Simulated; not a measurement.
Values are calculated unless marked as measured or tabulated.
Rn42+, 44 electrons, occupied as [Kr] 4d8 (the NIST ground configuration).

Code: a radial shooting solver on a logarithmic mesh with Libxc functionals. Model: scalar-relativistic Kohn-Sham, LDA (Slater exchange, VWN5 correlation), spin-polarised, spherical densities, finite nucleus; open shells are filled with parallel spins first (spin-orbit coupling, left out, can overturn this in heavy ions); Fermi nuclear charge, rms radius 5.6915 fm.

Energy parts (hartree):
| part | energy |
|---|---|
| total | -22428.6211 |
| kinetic | 25851.9103 |
| electron-nucleus | -53099.7445 |
| Hartree | 5148.8030 |
| exchange-correlation | -329.5900 |

Orbitals (lengths in bohr, moments of r in powers of bohr; r(max) is where P^2 peaks):
\begin{tabular}{lrrrrr}
orbital & occ. & eigenvalue (hartree) & <1/r> & <r^2> & r(max) \\ \hline
1s up & 1 & -3688.029 & 109.1 & 0.0003157 & 0.009136 \\
1s down & 1 & -3688.025 & 109.1 & 0.0003157 & 0.009136 \\
2s up & 1 & -728.3952 & 25.68 & 0.004758 & 0.05347 \\
2s down & 1 & -728.3030 & 25.68 & 0.004758 & 0.05347 \\
2p up & 3 & -628.6565 & 22.17 & 0.004121 & 0.04492 \\
2p down & 3 & -628.5767 & 22.17 & 0.004120 & 0.04491 \\
3s up & 1 & -229.8684 & 9.579 & 0.03009 & 0.1505 \\
3s down & 1 & -229.8068 & 9.580 & 0.03008 & 0.1505 \\
3p up & 3 & -201.5505 & 8.579 & 0.03137 & 0.1514 \\
3p down & 3 & -201.4849 & 8.581 & 0.03135 & 0.1514 \\
3d up & 5 & -174.7387 & 8.013 & 0.02586 & 0.1233 \\
3d down & 5 & -174.6549 & 8.013 & 0.02585 & 0.1233 \\
4s up & 1 & -99.74809 & 4.495 & 0.1246 & 0.3246 \\
4s down & 1 & -99.55400 & 4.494 & 0.1247 & 0.3246 \\
4p up & 3 & -89.57031 & 4.098 & 0.1369 & 0.3392 \\
4p down & 3 & -89.38021 & 4.096 & 0.1370 & 0.3392 \\
4d up & 5 & -79.06043 & 3.813 & 0.1385 & 0.3348 \\
4d down & 3 & -78.86932 & 3.811 & 0.1386 & 0.3348 \\
5s up & 0 & -55.03083 & 2.517 & 0.3801 & 0.5953 \\
5s down & 0 & -54.93918 & 2.514 & 0.3810 & 0.5958 \\
5p up & 0 & -50.56986 & 2.338 & 0.4199 & 0.6269 \\
5p down & 0 & -50.48673 & 2.334 & 0.4209 & 0.6275 \\
\end{tabular}

The highest occupied level is 4d down at -2146.1 eV. For comparison, the ionisation energy in NIST's Atomic Spectra Database is 2158 eV (theoretical). In exact Kohn-Sham theory the highest level is minus the ionisation energy, but local and semilocal functionals leave it too shallow, through self-interaction and a potential that decays too fast; potentials with the right tail come closer. Summed over all electrons, <r^2> = 2.721 bohr^2, which gives a Langevin (diamagnetic) susceptibility term of -2.16 x 10^-6 cm^3/mol. The density falls to 0.001 e/bohr^3 at r = 0.97 bohr.

The calculation behind this took 0.19 s on one thread (processor not recorded).
